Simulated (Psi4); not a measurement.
C3H7O (SMILES CC(C)[O]), doublet, at a GFN2-xTB geometry. Base run: B3LYP/6-311++G** (Psi4 1.11).

Input for Psi4:
```
memory 2 GB

molecule mol {
0 2
C    -1.153561   -0.849731    0.007850
C    -0.057857    0.220170   -0.206277
C     1.362176   -0.391880   -0.209078
O    -0.194521    1.310222    0.509493
H    -1.025584   -1.277119    0.999685
H    -1.076431   -1.637088   -0.736138
H    -2.138075   -0.392715   -0.042456
H    -0.211267    0.560326   -1.267458
H     1.558059   -0.806909    0.776901
H     1.443173   -1.178534   -0.953400
H     2.101742    0.378909   -0.408049
}

set {
  basis 6-311++g**
  reference uks
}

energy('b3lyp')
print_variables()
```

Each row names what was changed in the base input (with any setting that the change needs).

```csv
change,ΔE vs base (mEh),basis functions,orbitals kept,dipole (D),SCF cycles
base,0.000,137,137,2.28,9
s_tolerance = 1e-4 (with s_orthogonalization canonical),0.014,137,136,2.28,9
s_tolerance = 1e-2 (with s_orthogonalization canonical),3.212,137,123,2.35,9
s_orthogonalization = partialcholesky,0.000,137,137,2.28,9
puream = off,-2.347,141,141,2.28,9
s_tolerance = 1e-3 (with s_orthogonalization canonical),0.037,137,135,2.28,9
s_tolerance = 1e-5 (with s_orthogonalization canonical),0.000,137,137,2.28,9
s_tolerance = 1e-6 (with s_orthogonalization canonical),0.000,137,137,2.28,9
s_orthogonalization = symmetric,0.000,137,137,2.28,9
```

Open shells are given as the SCF converged; they aren't shown to be the lowest states, and a large step between rows can be another state.
